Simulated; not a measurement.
The numbers below are computed, except where a source is named.
Fr35+, configuration [Kr] 4d10 4f6 (the NIST ground configuration). Level of theory: scalar-relativistic Kohn-Sham, PBEsol, spin-polarised, spherical densities, finite nucleus; open shells are filled with parallel spins first (spin-orbit coupling, left out, can overturn this in heavy ions); Fermi nuclear charge, rms radius 5.6951 fm (a radial shooting solver on a logarithmic mesh with Libxc functionals).

Radial electron density D(r) = 4 pi r^2 rho(r):

```
   r/bohr * D(r) (the largest magnitude, 168, reaches the edge; | marks zero)
 0.001063 |     *
 0.001198 |      *
 0.001351 |       *
 0.001523 |        *
 0.001717 |          *
 0.001936 |            *
 0.002183 |              *
 0.002461 |                *
 0.002775 |                  *
 0.003154 |                     *
 0.003556 |                        *
 0.004009 |                          *
 0.004521 |                             *
 0.005097 |                                *
 0.005747 |                                  *
 0.006479 |                                    *
 0.007306 |                                      *
 0.008237 |                                       *
 0.009362 |                                       *
  0.01056 |                                       *
   0.0119 |                                      *
  0.01342 |                                     *
  0.01513 |                                    *
  0.01706 |                                   *
  0.01923 |                                   *
  0.02169 |                                   *
  0.02445 |                                     *
  0.02779 |                                         *
  0.03133 |                                             *
  0.03533 |                                                 *
  0.03983 |                                                    *
  0.04491 |                                                      *
  0.05063 |                                                     *
  0.05709 |                                                   *
  0.06437 |                                               *
  0.07258 |                                            *
  0.08249 |                                          *
    0.093 |                                            *
   0.1049 |                                               *
   0.1182 |                                                  *
   0.1333 |                                                  *
   0.1503 |                                              *
   0.1695 |                                       *
   0.1911 |                               *
   0.2154 |                          *
   0.2448 |                         *
   0.2761 |                           *
   0.3113 |                             *
   0.3509 |                            *
   0.3957 |                       *
   0.4461 |                *
    0.503 |          *
   0.5672 |    *
   0.6395 | *
   0.7268 |*
   0.8195 *
   0.9239 *
    1.042 *
    1.175 *
```

D(r) has 4 maxima, at r = 0.00951, 0.0460, 0.126, 0.319 bohr, and minima at 0.0189, 0.0818, 0.235 bohr, inside which lie 1.86, 11.01, 29.86 electrons.

The calculation behind this took 0.21 s (wall time) on one thread (processor not recorded).
